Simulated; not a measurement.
Sg2+, configuration [Rn] 5f14 6d2 7s2 (not the ground configuration).

All-electron calculation, scalar-relativistic Kohn-Sham, PBEsol, spin-unpolarised, spherical densities, finite nucleus; Fermi nuclear charge, rms radius 5.97 fm (estimated from 0.836 A^(1/3) + 0.57 fm). Program: a radial shooting solver on a logarithmic mesh with Libxc functionals.

Energy parts (eV):
total: -1100548.36
kinetic: 1394024.59
electron-nucleus: -2875308.71
Hartree: 397185.88
exchange-correlation: -16450.13

Orbitals (lengths in bohr, moments of r in powers of bohr; <r^-3> diverges for s and p1/2; r(max) is where P^2 peaks):
orbital,occ.,eigenvalue (eV),r(max),<r^4>,<r^-3>
1s,2,-165669.6,0.006079,8.806e-08,-
2s,2,-32855.07,0.03814,0.00001113,-
2p,6,-25619.46,0.03433,0.00001217,89180
3s,2,-8675.703,0.1094,0.0003930,-
3p,6,-6727.333,0.1161,0.0005382,22910
3d,10,-5399.817,0.09577,0.0004272,2178
4s,2,-2407.358,0.2425,0.007448,-
4p,6,-1775.114,0.2668,0.01139,6479
4d,10,-1269.344,0.2693,0.01388,576.1
4f,14,-778.1175,0.2282,0.01323,134.5
5s,2,-598.9861,0.4874,0.1137,-
5p,6,-392.1004,0.5516,0.2007,1765
5d,10,-213.3881,0.6104,0.3661,134.7
5f,14,-49.8980,0.7035,1.409,19.82
6s,2,-110.8122,0.9973,2.388,-
6p,6,-60.1776,1.214,6.276,299.6
6d,2,-21.4613,1.662,35.80,11.82
7s,2,-22.6637,2.360,84.06,-

The highest occupied level is 6d at -21.461 eV. The electron density at the nucleus is 2.338e+07 e/bohr^3 (large components only). Summed over all electrons, <r^2> = 62.85 bohr^2, which gives a Langevin (diamagnetic) susceptibility term of -49.8 x 10^-6 cm^3/mol.

The calculation behind this took 0.11 s on one thread (processor not recorded).
